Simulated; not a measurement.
Ra II, configuration [Rn] 7s1.

Calculated with a radial shooting solver on a logarithmic mesh with Libxc functionals: scalar-relativistic Kohn-Sham, r2SCAN, spin-unpolarised, spherical densities, finite nucleus; meta-GGA in the generalised Kohn-Sham scheme; Fermi nuclear charge, rms radius 5.7211 fm.

Energy parts (eV):
part                       energy
total                  -679352.29
kinetic                 784604.28
electron-nucleus      -1707382.31
Hartree                 255305.38
exchange-correlation    -11879.63

Orbitals (lengths in bohr, moments of r in powers of bohr; <r^-3> diverges for s and p1/2; r(max) is where P^2 peaks):
| orbital | occ. | eigenvalue (eV) | r(max) | <r^2> | <r^-3> | <r^4> |
|---|---|---|---|---|---|---|
| 1s | 2 | -104247.7 | 0.008783 | 0.0002964 | - | 2.477e-07 |
| 2s | 2 | -19198.20 | 0.05164 | 0.004452 | - | 0.00003463 |
| 2p | 6 | -16181.38 | 0.04363 | 0.003897 | 39430 | 0.00003028 |
| 3s | 2 | -4780.475 | 0.1458 | 0.02849 | - | 0.001225 |
| 3p | 6 | -3929.625 | 0.1475 | 0.03010 | 9420 | 0.001420 |
| 3d | 10 | -3137.128 | 0.1205 | 0.02503 | 1084 | 0.001095 |
| 4s | 2 | -1185.442 | 0.3259 | 0.1333 | - | 0.02545 |
| 4p | 6 | -905.9549 | 0.3460 | 0.1540 | 2411 | 0.03471 |
| 4d | 10 | -605.3983 | 0.3501 | 0.1698 | 250.5 | 0.04476 |
| 4f | 14 | -281.1249 | 0.3088 | 0.1773 | 54.23 | 0.05776 |
| 5s | 2 | -252.1367 | 0.6898 | 0.6016 | - | 0.5108 |
| 5p | 6 | -168.8153 | 0.7651 | 0.7667 | 522.0 | 0.8487 |
| 5d | 10 | -76.4632 | 0.8801 | 1.131 | 42.26 | 1.990 |
| 6s | 2 | -41.6108 | 1.525 | 3.171 | - | 14.61 |
| 6p | 6 | -22.8087 | 1.831 | 4.877 | 75.52 | 36.08 |
| 7s | 1 | -7.5312 | 3.971 | 21.67 | - | 681.9 |

The highest occupied level is 7s at -7.531 eV. The electron density at the nucleus is 4.846e+06 e/bohr^3 (large components only). The density falls to 0.001 e/bohr^3 at r = 4.80 bohr. Summed over all electrons, <r^2> = 80.28 bohr^2, which gives a Langevin (diamagnetic) susceptibility term of -63.6 x 10^-6 cm^3/mol.

Time and hardware: the run behind this took 0.16 s of wall time on one thread (processor not recorded).
